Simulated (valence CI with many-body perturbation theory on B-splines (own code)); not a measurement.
Which ion has this spectrum?

A relativistic CI+MBPT calculation for an atom or ion with 51 electrons gives these levels (cm⁻¹):

```
   J  Parity       E      g
 5/2     odd       0   0.77
 7/2     odd  203539   0.98
 5/2     odd  216551   0.91
 3/2     odd  224614   0.83
 1/2     odd  243112  -0.03
15/2     odd  249461   0.99
 9/2     odd  258621   1.00
11/2     odd  271552   0.99
13/2     odd  277599   0.99
 7/2     odd  294092   1.05
 9/2     odd  318495   1.06
 5/2     odd  336339   1.22
11/2     odd  348544   1.08
 3/2     odd  357794   1.47
```

The energies are calculated, and their last digits are not significant.

Q: Which is it?
A. Hs57+
B. Lr52+
C. Db54+
D. Sg55+

A: C. Db54+, ground level (4f5/2^5) J=5/2.

The calculation behind this needed 5.9 min (wall time) on one thread of Intel Xeon at 2.3 GHz. The host was shared, so the time is rough.
